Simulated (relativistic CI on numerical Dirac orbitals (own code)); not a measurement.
Calculated at this level of theory: Dirac-Coulomb-Breit CI, KLI orbitals optimised for each configuration, a model potential for QED, unscaled Slater integrals (own radial code, finite nucleus).

CI space (outside the closed core [Ne]): 3s², 3s3p, 3p², 3s3d, 3d², 3p3d, 3p4s, 3s4s, 3d4s, 3s4p, 3s4d, 3s4f, 3s5s, 3s5p, 4s², 3s5d, 3s5f, 3s5g, 3s6s, 3s6p, 3s6d. Levels of other configurations are missing.

At this charge energies of transitions that change n are usually good to better than 1 %, and those within a shell (Δn = 0) to a few per cent.

Outline of the computed level scheme of Ts CVI. Lowest level of each configuration: 3s² ¹S0 at 0.0 eV; 3s3p ³P°0 at 262.4 eV; 3p² ³P0 at 634.6 eV; 3s3d ³D1 at 4597.8 eV; 3p3d ³F°2 at 4875.2 eV; 3d² ³F2 at 9223.5 eV; 3s4s ³S1 at 10755.8 eV; 3s4p ³P°0 at 10893.6 eV; 3p4s ³P°0 at 11069.3 eV.

Some strong electric-dipole decays among the lowest 43 levels: 3s4s ¹S0 → 3s3p ¹P°1 (6.3e+14 s⁻¹); 3p4s ³P°0 → 3p² ³P1 (6.2e+14 s⁻¹); 3s4s ³S1 → 3s3p ³P°2 (5.3e+14 s⁻¹); 3p² ¹S0 → 3s3p ¹P°1 (5.1e+14 s⁻¹); 3s4p ³P°1 → 3s² ¹S0 (4.8e+14 s⁻¹); 3p3d ³F°3 → 3s3d ³D2 (4.2e+14 s⁻¹); 3s3d ³D2 → 3s3p ³P°1 (4.1e+14 s⁻¹); 3d² ³P0 → 3p3d ³D°1 (4.1e+14 s⁻¹).

LS names give the leading component of a level, which can be under half, so a name can repeat, a term be missing and a line seem to break the LS rules.

Cost: the run behind this took 3.3 s on one thread (processor not recorded).
